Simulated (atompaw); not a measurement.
PBE PAW (atompaw) dataset for americium, scalar-relativistic all-electron reference.

```
Element                 : americium (Am)
Generator               : atompaw 4.2.0.5
Type                    : PAW
Functional              : PBE
Relativity              : scalar-relativistic
Frozen core             : [Xe] 4f14 5d10 5f6
Valence charge          : 11
Reference configuration : 6s2 6p6 6d1.5 7s1.5 7p0
Partial waves           : 6s (bound): rc 2.50 bohr; 7s (bound): rc 2.10 bohr; 6p (bound): rc 2.90 bohr; 7p (bound, empty): rc 3.00 bohr; 6d (bound): rc 2.70 bohr; 6d channel at 4.9 Ry: rc 3.00 bohr
Local potential         : troulliermartins scheme with l = 3 at 0.5 Ry, radius 2.80 bohr
Core correction         : smooth core density matched at 1.90 bohr
Augmentation charge     : sinc compensation charge, radius 2.15 bohr; PAW radius 3.00 bohr; waves and projectors: custom rrkj vanderbiltortho
```

All-electron outer shells of the reference configuration (PBE, scalar-relativistic, ld1.x):

```csv
shell,level (eV),outermost node (bohr),outermost maximum (bohr)
5d,-115.25,0.41,0.75
6s,-53.60,0.73,1.26
6p,-24.94,0.83,1.50
5f,-5.58,0.41,0.95
7s,-4.30,1.64,3.31
6d,-1.88,1.00,2.30
7p,-1.07,2.10,4.93
```

(1) Does the generator finish with these settings?

Results:

(1) No. atompaw 4.2.0.5 stopped with "atompaw: The overlap operator has at least one negative eigenvalue!": the overlap operator built from these waves and projectors is not positive definite.

Run time: the atompaw run behind this lasted 15 s of wall time on one thread (processor not recorded).
